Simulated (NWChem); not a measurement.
|  | SMILES | formula | geometry optimised at |
|---|---|---|---|
| A | [NH]=[Zr]([Cl])[Cl] | ZrNHCl2 | PBE0/def2-SVP |
| B | [SiH3]O[Te][SeH] | SiH4TeSeO | PBE0/def2-SVP |
| C | [SiH3][InH][SiH3] | InSi2H7 | PBE0/def2-SVP |
| D | [NH2][Cd][NH2] | CdN2H4 | PBE-D3(BJ)/def2-SVP |

Q: Rank by dipole moment, lowest first, as NWChem gives it at Hartree-Fock/STO-3G, non-relativistic. Flexible species stand in one conformer each, which need not be the lowest.

A: C (0.33 D), B (0.91 D), D (2.08 D), A (3.72 D)
